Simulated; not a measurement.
Cost and result for the atomization energy of C3H9ClInN (`CC(C)[NH][InH][Cl]`) (15 atoms, 14 bonds).

```xyz
15

C    -1.209    0.136   -0.854
C     0.153   -0.483   -0.609
C     1.246    0.309   -1.315
N     0.412   -0.595    0.811
In   -0.591    0.130    2.371
Cl    0.711   -0.347    4.262
H    -2.002   -0.447   -0.376
H    -1.428    0.185   -1.922
H    -1.245    1.159   -0.462
H     0.137   -1.494   -1.046
H     2.228   -0.134   -1.131
H     1.266    1.338   -0.946
H     1.083    0.329   -2.396
H     1.318   -0.985    1.022
H    -2.079    0.900    2.591
```

The species carries charge 0 and has multiplicity 1. Correlated methods include outer-core shells of In, which these sets cover unevenly. In takes the def2 core potential. The geometry is a stationary point of PBE0-D4/def2-TZVP. It is one conformer, not always the lowest. Program: an electronic-structure code. All runs use 2 threads of an AMD EPYC 7R13 on a shared host and a share of an NVIDIA H100 80 GB. Times are those of one run each, without the atoms' runs, and a repeat can differ threefold. Electronic energies, without spin–orbit coupling; frozen cores. CCSD(T)/CBS adds CCSD(T) − MP2 in def2-TZVPP to the MP2 limit, and its time is that of the two runs behind it. T1 = 0.014. With those shells the extrapolation isn't a true limit. B3LYP takes the VWN-RPA correlation (the form of Gaussian; ORCA's B3LYP/G).

CCSD(T)/CBS is a level of theory with its own doubt, some kJ/mol a heavy atom from the limit and from the frozen cores, so smaller differences don't rank the functionals.

| level | functions | wall time | atomization (kJ/mol) | difference from CCSD(T)/CBS | per bond |
| --- | --- | --- | --- | --- | --- |
| PBE-D4/def2-TZVPP (with forces) | 342 | 7 s | 5385.5 | 72.5 | 5.2 |
| ωB97X-V/def2-TZVPP | 342 | 7 s | 5322.8 | 9.8 | 0.7 |
| ωB97M-V/def2-TZVPP (with forces) | 342 | 8.5 s | 5318.6 | 5.6 | 0.4 |
| r2SCAN-D4/def2-TZVPP (with forces) | 342 | 9.5 s | 5302.5 | -10.5 | -0.8 |
| B3LYP-D4/def2-TZVPP (with forces) | 342 | 10 s | 5283.8 | -29.2 | -2.1 |
| B2PLYP/def2-TZVPP | 342 | 11 s | 5228.2 | -84.8 | -6.1 |
| MP2/def2-QZVPP | 650 | 12 s | 5307.4 | -5.6 | -0.4 |
| PBE0-D4/def2-TZVPP | 342 | 12 s | 5315.7 | 2.7 | 0.2 |
| CCSD(T)/def2-TZVPP | 342 | 25 s | 5175.8 | -137.2 | -9.8 |
| CCSD(T)/CBS(def2) | – | 37 s | 5313.0 | 0.0 | 0.0 |

From PBE to PBE0 (25 % exact exchange), in def2-TZVPP and without D4, the atomization energy moves by −64.7 kJ/mol: exact exchange takes away binding that semilocal exchange gives to molecules. The D4 term adds +56.0 kJ/mol with B3LYP and +29.8 kJ/mol with PBE0; it sums over pairs of atoms, weighted by their polarisabilities, and B3LYP, whose exchange is more repulsive, gets the larger term. In def2-TZVPP, CCSD(T) changes the Hartree–Fock value by +1315.8 kJ/mol (the triples alone add +76.5 kJ/mol) and MP2 changes it by +1366.2 kJ/mol; breaking electron pairs costs correlation energy, which Hartree–Fock lacks.

Spin–orbit coupling would lower the free In atoms strongly, and the atomization energy with them, by more than many differences here.
